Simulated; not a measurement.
System: CaCl, charge 1, multiplicity 1. 
Geometry from a B3LYP-D3(BJ)/def2-TZVP optimisation:
```xyz
2

Ca     0.0000     0.0000    -1.0710
Cl     0.0000     0.0000     1.2600
```
Charge +1, spin multiplicity 1.

Property: vertical electron affinity (to the doublet state of charge +0; a negative value means that the extra electron is unbound and the number depends on the basis; each state is the SCF solution reached for its spin), in eV. Cores are frozen in MP2, double hybrids, RPA and coupled cluster. Open shells: UHF or UKS. Spin-orbit coupling is left out. Frozen are the shells of the preceding noble gas and the d and f shells that filled before the atom's block. The outer core of K, Ca and their heavier congeners is not correlated, a term that matters for these elements. Non-relativistic. CBS(X,Y): correlation extrapolated as X^-3; Hartree-Fock from the larger set. [CCSD(T)-MP2]/basis is that difference in the basis named.

```tsv
level	program	vertical electron affinity (eV)
HF/def2-TZVPPD	unnamed code	5.64
HF/def2-QZVPPD	unnamed code	5.62
r2SCAN/def2-TZVPD	unnamed code	5.78
B3LYP/def2-TZVPD	unnamed code	6.01
PBE0/def2-TZVPD	unnamed code	5.90
BHLYP/def2-TZVPD	unnamed code	5.93
CAM-B3LYP/def2-TZVPD	unnamed code	6.01
RI-MP2/def2-QZVPPD	unnamed code	5.66
RI-MP2/CBS(def2-TZVPPD,def2-QZVPPD)	unnamed code	5.66
SCS-MP2/def2-SVPD	unnamed code	5.65
CCSD/CBS(def2-TZVPPD,def2-QZVPPD)	unnamed code	5.69
CCSD(T)/def2-TZVPPD	unnamed code	5.70
RI-MP2/CBS(def2-TZVPPD,def2-QZVPPD)+[CCSD(T)-MP2]/def2-SVPD	unnamed code	5.68
RI-MP2/CBS(def2-TZVPPD,def2-QZVPPD)+[CCSD(T)-MP2]/def2-TZVPPD	unnamed code	5.68
```
